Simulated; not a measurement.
CH₂F₃In⁻, that is InH2(CF3) with one electron more. The state is a doublet with charge -1. Geometry PBE0-D4/def2-SVP, that of the neutral singlet; atoms count from 1.

Cartesian coordinates in Å:
```
In 0.080 -1.238 0.277
H 1.651 -1.841 0.649
H -1.395 -2.127 0.289
C -0.059 0.927 -0.231
F 1.036 1.396 -0.853
F -0.209 1.661 0.891
F -1.104 1.222 -1.023
```

In the def2 sets In takes a core potential; there is no spin–orbit coupling. The highest occupied level of the charge -1 doublet lies above zero (up to 0.91 eV). By energy differences its removal costs 0.72 eV (vertical, to the charge 0 singlet, at PBE0-D4/def2-TZVPD); a positive level beside a positive removal energy at the same level points to self-interaction error.

(1) Estimate the Mulliken populations from the PBE0/def2-TZVPD orbitals of the program.

(2) Where does the spin sit?

(3) And the Mayer bond orders between bonded heavy atoms (over 0.3)?

Results:

(1) 
| atom | charge (e) | spin (α − β) |
| --- | --- | --- |
| In1 | -0.51 | 1.19 |
| H2 | -0.15 | -0.06 |
| H3 | -0.15 | -0.07 |
| C4 | 0.40 | 0.01 |
| F5 | -0.21 | -0.02 |
| F6 | -0.18 | -0.04 |
| F7 | -0.21 | -0.01 |
Mulliken values and Mayer orders depend strongly on the basis. With diffuse functions, as here, like atoms can get unlike values, and bond orders can come out too low or too high.

(2) Summed by element: In 1.19, H -0.13, C 0.01, F -0.07, of 1 unpaired in all. Largest on single atoms: In1 1.19, H3 -0.07, H2 -0.06.

(3) In1–C4 0.91 (2.23 Å); C4–F5 0.92 (1.34 Å); C4–F6 0.91 (1.35 Å); C4–F7 0.93 (1.34 Å).
